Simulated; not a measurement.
Reaction (redistribution): `[OH][Zn][CH2]Cl` + `[NH2][GeH3]` → `[NH2][Zn][OH]` + `Cl[CH2][GeH3]`

Isolated molecules relaxed with PBE0-D4/def2-TZVP; ΔE leaves out vibrations. CCSD(T)/CBS adds triple-zeta CCSD(T) − MP2 to the extrapolated MP2 energy (def2 sets, frozen cores). DFT in def2-TZVPP. B3LYP here is the variant with VWN-RPA as its local correlation; programs differ in this. HSE06 is defined as in plane-wave codes. For Ge outer-core shells are correlated without core-valence functions, which leaves a few kJ/mol of doubt a bond. Scalar relativity is left out up to krypton. Each species was taken in one conformer, which may not be the lowest.

```csv
level,ΔE (kcal/mol),difference from CCSD(T)/CBS
LDA (SPW92),-3.5,0.0
PBE-D4,-2.7,0.8
revPBE-D4,-2.3,1.2
BLYP-D4,-2.5,1.0
r2SCAN-D4,-2.6,0.9
B97M-V,-2.0,1.5
PBE0-D4,-2.4,1.1
B3LYP-D4,-2.3,1.2
r2SCANh-D4,-2.5,1.0
HSE06-D4,-2.4,1.1
BHLYP-D4,-2.1,1.4
CAM-B3LYP-D4,-2.6,0.9
ωB97X-V,-2.5,1.0
ωB97M-V,-2.2,1.3
B2PLYP,-2.6,0.9
PBE-QIDH,-2.7,0.8
PBE,-2.5,1.0
BLYP,-2.2,1.3
r2SCAN,-2.6,0.9
PBE0,-2.2,1.3
B3LYP,-2.0,1.5
r2SCAN0,-2.4,1.1
HSE06,-2.2,1.3
BHLYP,-1.8,1.7
CAM-B3LYP,-2.4,1.1
LC-ωPBE,-2.6,0.9
RPA@PBE/def2-TZVPP,-2.9,0.6
HF/def2-SVP,0.7,4.2
MP2/def2-SVP,-0.7,2.8
CCSD/def2-SVP,-0.5,3.0
HF/def2-TZVPP,-0.8,2.7
MP2/def2-TZVPP,-3.7,-0.2
SCS-MP2/def2-TZVPP,-3.2,0.3
CCSD/def2-TZVPP,-3.0,0.5
CCSD(T)/def2-TZVPP,-3.1,0.4
MP2/def2-QZVPP,-4.0,-0.5
SCS-MP2/def2-QZVPP,-3.5,0.0
HF/CBS(def2),-1.2,2.3
MP2/CBS(def2),-4.1,-0.6
CCSD/CBS(def2),-3.4,0.1
CCSD(T)/CBS,-3.5,0
```

Task: What do rigid-rotor, harmonic-oscillator terms from PBE0-D4/def2-TZVP frequencies (298.15 K, 1 bar) make of the CCSD(T)/CBS value? (Best estimate.)

Result: The calculation gave: ΔZPE = 0.0 kcal/mol, ΔH = -3.6 kcal/mol, ΔS = -12 J/(mol·K), ΔG = -2.8 kcal/mol.

Largest T1 diagnostic among the species: 0.017.

Leaving LDA and LC-ωPBE aside and taking each functional with its dispersion term where it has one, the values spread over 0.7 kcal/mol, from PBE-QIDH to B97M-V. LDA lies −1.0 kcal/mol from PBE without D4. At CCSD(T), def2-SVP lies +3.1 kcal/mol from the extrapolated value and def2-TZVPP +0.4 kcal/mol.

Wall times of runs on species here (6 to 8 atoms): HSE06-D4/def2-TZVPP single point, 1.6 s on 2 threads; CCSD(T)/def2-SVP single point (2 runs), 1.4 to 3.6 s each on 2 threads; BHLYP-D4/def2-TZVPP single point (4 runs), 1.4 to 5.5 s each on 2 to 4 threads; r2SCANh-D4/def2-TZVPP single point (4 runs), 2.8 to 8.5 s each on 2 to 4 threads; wB97M-V/def2-TZVPP single point (4 runs), 6 to 18 s each on 2 to 4 threads; PBE0-D4/def2-TZVP vibrational analysis (4 runs), 38 s to 2.5 min each on 2 to 4 threads. They ran on Arm Neoverse V1 or Arm Neoverse V2 (where recorded). Some hosts were shared, and the program was a development build.
